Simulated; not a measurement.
## Nudged elastic band run: ClFH₆O₂W

input.yaml

```yaml
crystal:
  periodic: [false, false, false]
  atoms:
    - { symbol: W, position_ang: [-0.177565, 0.214182, 0.290149] }
    - { symbol: Cl, position_ang: [-0.473778, -0.247849, 2.591473] }
    - { symbol: H, position_ang: [1.079106, 0.254667, -0.822421] }
    - { symbol: F, position_ang: [-0.321548, 1.991364, -0.338316] }
    - { symbol: O, position_ang: [-1.95267, -0.300965, -0.162892] }
    - { symbol: H, position_ang: [-2.625172, 0.150001, 0.356459] }
    - { symbol: H, position_ang: [0.998285, -0.97783, 0.541635] }
    - { symbol: H, position_ang: [-0.089859, -0.98175, -0.854937] }
    - { symbol: O, position_ang: [1.588764, 1.329361, 1.304291] }
    - { symbol: H, position_ang: [2.389585, 1.350993, 0.780854] }
    - { symbol: H, position_ang: [1.801551, 0.917927, 2.144406] }
basis:
  gaussian: { orbitals: def2-mTZVP }
hamiltonian:
  xc: { name: BHLYP }
neb:
  order_check: false
  images: 7
  f_tol: 0.05
  max_iterations: 60
  final_atoms:
    - { symbol: W, position_ang: [0.24112812, 0.3685077, -0.05687481] }
    - { symbol: Cl, position_ang: [-0.23239761, 0.98475556, 3.46635288] }
    - { symbol: H, position_ang: [0.64386262, -0.70033817, -1.31316588] }
    - { symbol: F, position_ang: [-0.29952697, 2.12666554, 0.66132433] }
    - { symbol: O, position_ang: [-1.45945745, -0.30528644, 0.17316867] }
    - { symbol: H, position_ang: [-1.78387387, -1.1441976, 0.49357346] }
    - { symbol: H, position_ang: [0.67657123, -1.25589879, 0.21158309] }
    - { symbol: H, position_ang: [0.18068438, 1.02349775, -1.598472] }
    - { symbol: O, position_ang: [1.99162264, 0.66121705, 0.44908534] }
    - { symbol: H, position_ang: [2.64802912, 0.07881769, 0.82530974] }
    - { symbol: H, position_ang: [-0.38994322, 1.8623607, 2.51881618] }
  initial_path:
    images:
      - { positions_ang: [[-0.177565, 0.214182, 0.290149], [-0.473778, -0.247849, 2.591473], [1.079106, 0.254667, -0.822421], [-0.321548, 1.991364, -0.338316], [-1.95267, -0.300965, -0.162892], [-2.625172, 0.150001, 0.356459], [0.998285, -0.97783, 0.541635], [-0.089859, -0.98175, -0.854937], [1.588764, 1.329361, 1.304291], [2.389585, 1.350993, 0.780854], [1.801551, 0.917927, 2.144406]] }
      - { positions_ang: [[-0.12762318, 0.14659898, 0.22550443], [-0.35934407, -0.13665849, 2.63350258], [1.24443322, 0.19609529, -0.60467591], [-0.25567718, 1.93954865, -0.28880311], [-1.94344792, -0.26134102, -0.11906671], [-2.53393489, 0.06351484, 0.50744048], [0.77292097, -1.17514442, 0.454059], [-0.0558418, -0.79006431, -1.06143009], [1.5456678, 1.39702157, 1.12993961], [2.33180727, 1.32096132, 0.8816555], [1.59773878, 0.99956859, 2.07257522]] }
      - { positions_ang: [[-0.07768136, 0.07901596, 0.16085987], [-0.24491014, -0.02546798, 2.67553217], [1.40976043, 0.13752358, -0.38693082], [-0.18980635, 1.8877333, -0.23929021], [-1.93422585, -0.22171704, -0.07524142], [-2.44269779, -0.02297133, 0.65842196], [0.54755694, -1.37245885, 0.366483], [-0.0218246, -0.59837861, -1.26792317], [1.50257161, 1.46468215, 0.95558822], [2.27402954, 1.29092963, 0.98245699], [1.39392657, 1.08121018, 2.00074443]] }
      - { positions_ang: [[-0.02773954, 0.01143294, 0.0962153], [-0.13047621, 0.08572253, 2.71756175], [1.57508765, 0.07895187, -0.16918573], [-0.12393553, 1.83591794, -0.18977732], [-1.92500377, -0.18209305, -0.03141613], [-2.35146068, -0.10945749, 0.80940344], [0.32219291, -1.56977327, 0.278907], [0.01219261, -0.40669292, -1.47441626], [1.45947541, 1.53234272, 0.78123682], [2.21625182, 1.26089795, 1.08325849], [1.19011435, 1.16285177, 1.92891365]] }
      - { positions_ang: [[0.02220227, -0.05615008, 0.03157074], [-0.01604229, 0.19691305, 2.75959134], [1.74041487, 0.02038016, 0.04855936], [-0.05806471, 1.78410259, -0.14026443], [-1.91578169, -0.14246907, 0.01240915], [-2.26022358, -0.19594365, 0.96038492], [0.09682887, -1.7670877, 0.191331], [0.04620981, -0.21500722, -1.68090935], [1.41637922, 1.6000033, 0.60688543], [2.15847409, 1.23086627, 1.18405998], [0.98630213, 1.24449336, 1.85708286]] }
      - { positions_ang: [[0.07693374, 0.05001437, 0.00945935], [-0.07013112, 0.39387367, 2.93628172], [1.4662768, -0.15979942, -0.29187195], [-0.11843027, 1.86974333, 0.06013276], [-1.80170063, -0.18317341, 0.05259903], [-2.14113615, -0.43300714, 0.84368205], [0.24176446, -1.63929047, 0.19639402], [0.07982845, 0.09461902, -1.66030001], [1.56019007, 1.36530674, 0.56743541], [2.28086285, 0.94285412, 1.09437242], [0.64224079, 1.39896019, 2.02251619]] }
      - { positions_ang: [[0.1316652, 0.15617881, -0.01265203], [-0.12421995, 0.5908343, 3.11297211], [1.19213874, -0.339979, -0.63230326], [-0.17879584, 1.95538407, 0.26052995], [-1.68761957, -0.22387776, 0.09278891], [-2.02204872, -0.67007063, 0.72697919], [0.38670005, -1.51149324, 0.20145704], [0.1134471, 0.40424526, -1.63969068], [1.70400093, 1.13061018, 0.52798538], [2.4032516, 0.65484198, 1.00468486], [0.29817946, 1.55342703, 2.18794952]] }
      - { positions_ang: [[0.18639666, 0.26234326, -0.03476342], [-0.17830878, 0.78779493, 3.28966249], [0.91800068, -0.52015858, -0.97273457], [-0.2391614, 2.0410248, 0.46092714], [-1.57353851, -0.2645821, 0.13297879], [-1.9029613, -0.90713411, 0.61027632], [0.53163564, -1.38369602, 0.20652006], [0.14706574, 0.71387151, -1.61908134], [1.84781178, 0.89591361, 0.48853536], [2.52564036, 0.36682984, 0.9149973], [-0.04588188, 1.70789386, 2.35338285]] }
      - { positions_ang: [[0.24112812, 0.3685077, -0.05687481], [-0.23239761, 0.98475556, 3.46635288], [0.64386262, -0.70033817, -1.31316588], [-0.29952697, 2.12666554, 0.66132433], [-1.45945745, -0.30528644, 0.17316867], [-1.78387387, -1.1441976, 0.49357346], [0.67657123, -1.25589879, 0.21158309], [0.18068438, 1.02349775, -1.598472], [1.99162264, 0.66121705, 0.44908534], [2.64802912, 0.07881769, 0.82530974], [-0.38994322, 1.8623607, 2.51881618]] }
```

Run as:

```bash
$ dft run input.yaml --threads 4 --pin off --max-ram 5120MiB --backend cpu --events-out ev --progress --plain --runs-dir out
```

Output, in part (warnings, iteration lines, the closing report on the highest movable image, with atoms numbered from 0):

```
NEB end point (image 0): max|allowed force component| = 2.329e-2 eV/Å (the criterion of neb.relax_end_points is 1.000e-2)
NEB end point (image 8): max|allowed force component| = 2.443e-2 eV/Å (the criterion of neb.relax_end_points is 1.000e-2)
NEB iter   1: max|band force component| = 1.654e1 eV/Å  barrier→ = 9.5578 eV  barrier← = 9.0918 eV  Δτ_max = 0.2000 Å  (323 SCF iters)
NEB iter   2: max|band force component| = 5.920e0 eV/Å  barrier→ = 5.4026 eV  barrier← = 4.9366 eV  Δτ_max = 0.2000 Å  (318 SCF iters)
NEB iter   3: max|band force component| = 3.026e0 eV/Å  barrier→ = 3.3364 eV  barrier← = 2.8705 eV  Δτ_max = 0.2000 Å  (297 SCF iters)
NEB iter   4: max|band force component| = 1.387e0 eV/Å  barrier→ = 2.5991 eV  barrier← = 2.1332 eV  Δτ_max = 0.2000 Å  (291 SCF iters)
NEB iter   5: max|band force component| = 1.262e0 eV/Å  barrier→ = 2.2655 eV  barrier← = 1.7995 eV  Δτ_max = 0.1987 Å  (292 SCF iters)
NEB iter   6: max|band force component| = 1.060e0 eV/Å  barrier→ = 1.8723 eV  barrier← = 1.4064 eV  Δτ_max = 0.1987 Å  (291 SCF iters)
NEB iter   7: max|band force component| = 2.015e0 eV/Å  barrier→ = 1.5934 eV  barrier← = 1.1275 eV  Δτ_max = 0.1015 Å  (288 SCF iters)
NEB iter   8: max|band force component| = 1.324e0 eV/Å  barrier→ = 1.3053 eV  barrier← = 0.8394 eV  Δτ_max = 0.1010 Å  (282 SCF iters)
NEB iter   9: max|band force component| = 7.340e-1 eV/Å  barrier→ = 1.1909 eV  barrier← = 0.7249 eV  Δτ_max = 0.1005 Å  (291 SCF iters)
NEB iter  10: max|band force component| = 6.660e-1 eV/Å  barrier→ = 1.1250 eV  barrier← = 0.6591 eV  Δτ_max = 0.0993 Å  (291 SCF iters)
NEB iter  11: max|band force component| = 6.059e-1 eV/Å  barrier→ = 1.0317 eV  barrier← = 0.5657 eV  Δτ_max = 0.1008 Å  (288 SCF iters)
NEB iter  12: max|band force component| = 6.908e-1 eV/Å  barrier→ = 1.0107 eV  barrier← = 0.5447 eV  Δτ_max = 0.1011 Å  (283 SCF iters)
NEB iter  13: max|band force component| = 7.248e-1 eV/Å  barrier→ = 0.9881 eV  barrier← = 0.5222 eV  Δτ_max = 0.2000 Å  (275 SCF iters)
NEB iter  14: max|band force component| = 7.120e-1 eV/Å  barrier→ = 0.9276 eV  barrier← = 0.4617 eV  Δτ_max = 0.2000 Å  (279 SCF iters)
NEB iter  15: max|band force component| = 1.200e0 eV/Å  barrier→ = 1.0273 eV  barrier← = 0.5614 eV  Δτ_max = 0.1031 Å  (281 SCF iters)
NEB iter  16: max|band force component| = 3.821e-1 eV/Å  barrier→ = 0.9803 eV  barrier← = 0.5144 eV  CI = image 5  Δτ_max = 0.1384 Å  (282 SCF iters)
NEB iter  17: max|band force component| = 1.030e0 eV/Å  barrier→ = 1.1286 eV  barrier← = 0.6627 eV  CI = image 5  Δτ_max = 0.0688 Å  (282 SCF iters)
NEB iter  18: max|band force component| = 1.103e0 eV/Å  barrier→ = 1.2146 eV  barrier← = 0.7487 eV  CI = image 5  Δτ_max = 0.1395 Å  (280 SCF iters)
NEB iter  19: max|band force component| = 1.634e0 eV/Å  barrier→ = 1.3498 eV  barrier← = 0.8839 eV  CI = image 5  Δτ_max = 0.1988 Å  (275 SCF iters)
NEB iter  20: max|band force component| = 1.180e0 eV/Å  barrier→ = 1.5414 eV  barrier← = 1.0755 eV  CI = image 5  Δτ_max = 0.2000 Å  (279 SCF iters)
NEB iter  21: max|band force component| = 1.253e0 eV/Å  barrier→ = 1.6973 eV  barrier← = 1.2313 eV  CI = image 5  Δτ_max = 0.2000 Å  (273 SCF iters)
NEB iter  22: max|band force component| = 1.419e0 eV/Å  barrier→ = 1.6262 eV  barrier← = 1.1602 eV  CI = image 5  Δτ_max = 0.1973 Å  (280 SCF iters)
NEB iter  23: max|band force component| = 9.458e-1 eV/Å  barrier→ = 1.5211 eV  barrier← = 1.0552 eV  CI = image 5  Δτ_max = 0.2000 Å  (277 SCF iters)
NEB iter  24: max|band force component| = 8.792e-1 eV/Å  barrier→ = 1.3328 eV  barrier← = 0.8669 eV  CI = image 5  Δτ_max = 0.1970 Å  (276 SCF iters)
NEB iter  25: max|band force component| = 5.400e-1 eV/Å  barrier→ = 1.2417 eV  barrier← = 0.7758 eV  CI = image 5  Δτ_max = 0.1901 Å  (275 SCF iters)
NEB iter  26: max|band force component| = 5.728e-1 eV/Å  barrier→ = 1.1954 eV  barrier← = 0.7295 eV  CI = image 5  Δτ_max = 0.0971 Å  (269 SCF iters)
NEB iter  27: max|band force component| = 4.827e-1 eV/Å  barrier→ = 1.1711 eV  barrier← = 0.7052 eV  CI = image 5  Δτ_max = 0.1932 Å  (283 SCF iters)
NEB iter  28: max|band force component| = 4.128e-1 eV/Å  barrier→ = 1.1251 eV  barrier← = 0.6592 eV  CI = image 5  Δτ_max = 0.1932 Å  (277 SCF iters)
NEB iter  29: max|band force component| = 4.471e-1 eV/Å  barrier→ = 1.0882 eV  barrier← = 0.6223 eV  CI = image 5  Δτ_max = 0.0972 Å  (277 SCF iters)
NEB iter  30: max|band force component| = 3.840e-1 eV/Å  barrier→ = 1.0759 eV  barrier← = 0.6100 eV  CI = image 5  Δτ_max = 0.0972 Å  (280 SCF iters)
NEB iter  31: max|band force component| = 4.836e-1 eV/Å  barrier→ = 1.0590 eV  barrier← = 0.5931 eV  CI = image 5  Δτ_max = 0.0972 Å  (278 SCF iters)
NEB iter  32: max|band force component| = 5.227e-1 eV/Å  barrier→ = 1.0434 eV  barrier← = 0.5775 eV  CI = image 5  Δτ_max = 0.0978 Å  (279 SCF iters)
NEB iter  33: max|band force component| = 6.251e-1 eV/Å  barrier→ = 1.0308 eV  barrier← = 0.5648 eV  CI = image 5  Δτ_max = 0.0976 Å  (280 SCF iters)
NEB iter  34: max|band force component| = 8.681e-1 eV/Å  barrier→ = 1.0208 eV  barrier← = 0.5549 eV  CI = image 5  Δτ_max = 0.1919 Å  (281 SCF iters)
NEB iter  35: max|band force component| = 1.328e0 eV/Å  barrier→ = 1.0101 eV  barrier← = 0.5442 eV  CI = image 5  Δτ_max = 0.1968 Å  (271 SCF iters)
NEB iter  36: max|band force component| = 1.496e0 eV/Å  barrier→ = 1.0058 eV  barrier← = 0.5399 eV  CI = image 5  Δτ_max = 0.1986 Å  (276 SCF iters)
NEB iter  37: max|band force component| = 1.026e0 eV/Å  barrier→ = 1.0026 eV  barrier← = 0.5367 eV  CI = image 5  Δτ_max = 0.1964 Å  (278 SCF iters)
NEB iter  38: max|band force component| = 6.442e-1 eV/Å  barrier→ = 1.0019 eV  barrier← = 0.5359 eV  CI = image 5  Δτ_max = 0.1957 Å  (272 SCF iters)
NEB iter  39: max|band force component| = 4.859e-1 eV/Å  barrier→ = 1.0009 eV  barrier← = 0.5350 eV  CI = image 5  Δτ_max = 0.1990 Å  (269 SCF iters)
NEB iter  40: max|band force component| = 4.254e-1 eV/Å  barrier→ = 1.0008 eV  barrier← = 0.5349 eV  CI = image 5  Δτ_max = 0.0914 Å  (270 SCF iters)
NEB iter  41: max|band force component| = 3.203e-1 eV/Å  barrier→ = 1.0008 eV  barrier← = 0.5349 eV  CI = image 5  Δτ_max = 0.0688 Å  (275 SCF iters)
NEB iter  42: max|band force component| = 1.116e-1 eV/Å  barrier→ = 1.0007 eV  barrier← = 0.5348 eV  CI = image 5  Δτ_max = 0.0281 Å  (267 SCF iters)
NEB iter  43: max|band force component| = 5.150e-2 eV/Å  barrier→ = 1.0007 eV  barrier← = 0.5348 eV  CI = image 5  Δτ_max = 0.0186 Å  (267 SCF iters)
NEB iter  44: max|band force component| = 2.755e-2 eV/Å  barrier→ = 1.0007 eV  barrier← = 0.5348 eV  CI = image 5  Δτ_max = 0.0000 Å  (510 SCF iters)
Total energy: -21253.74171296 eV, -781.0606016476 hartree
Atom 0 at    -0.038026     0.423442    -0.022696 Å, force     0.000648     0.000139     0.001080 eV/Å
Atom 1 at    -0.274900     0.935772     2.876066 Å, force     0.000287     0.000349     0.000138 eV/Å
Atom 2 at     1.042145    -0.623512    -0.785509 Å, force    -0.000022    -0.000233    -0.000226 eV/Å
Atom 3 at    -0.315170     2.298824     0.073589 Å, force     0.000064    -0.000565     0.000071 eV/Å
Atom 4 at    -1.617415    -0.475627    -0.050912 Å, force    -0.002518     0.002401    -0.002311 eV/Å
Atom 5 at    -2.036041    -1.130428     0.506803 Å, force     0.001600    -0.002050     0.001293 eV/Å
Atom 6 at     0.542221    -0.934895     0.804180 Å, force    -0.000686     0.000454     0.000152 eV/Å
Atom 7 at     0.071517     0.581931    -1.693350 Å, force     0.000644    -0.000683    -0.000820 eV/Å
Atom 8 at     1.626806     1.065234     0.941755 Å, force    -0.000864    -0.000780     0.003644 eV/Å
Atom 9 at     2.277204     0.385123     1.112435 Å, force    -0.000393     0.001140    -0.001819 eV/Å
Atom 10 at     0.938357     1.174237     2.068341 Å, force     0.001240    -0.000173    -0.001204 eV/Å
Dipole moment:     0.064376    -0.853071    -0.270615 e Å
```

The run converged. The profile has 2 maxima (images 2, 5) with wells between them (image 4): this band takes more than one step, which may be the mechanism or a detour left from its start path. A vibrational analysis at the climbing image gives one clearly imaginary mode, 1004i cm⁻¹: a first-order saddle point. The orbitals stay closed-shell, which can raise the energy where a bond breaks towards radicals; this wasn't checked here.

Final band (atoms are numbered from 1 in the order of the input):

```
image  path coordinate (Å)  energy (kJ/mol)  W1–Cl2 (Å)  O9–H11 (Å)  Cl2–H11 (Å)
    0                 0.00              0.0        2.37        0.96         2.60
    1                 1.16             23.2        2.38        0.96         2.97
    2                 2.31             23.5        2.43        0.96         3.30
    3                 3.47             12.5        2.44        0.96         2.81
    4                 4.62              5.6        2.50        0.97         2.47
    5                 5.78             96.6        2.95        1.32         1.48
    6                 6.68             62.0        3.29        2.22         1.29
    7                 7.58             51.0        3.31        2.91         1.29
    8                 8.48             45.0        3.61        3.38         1.30
```

Run time: 18 min on 4 threads of Arm Neoverse V1 (shared host), peak memory 0.45 GiB.
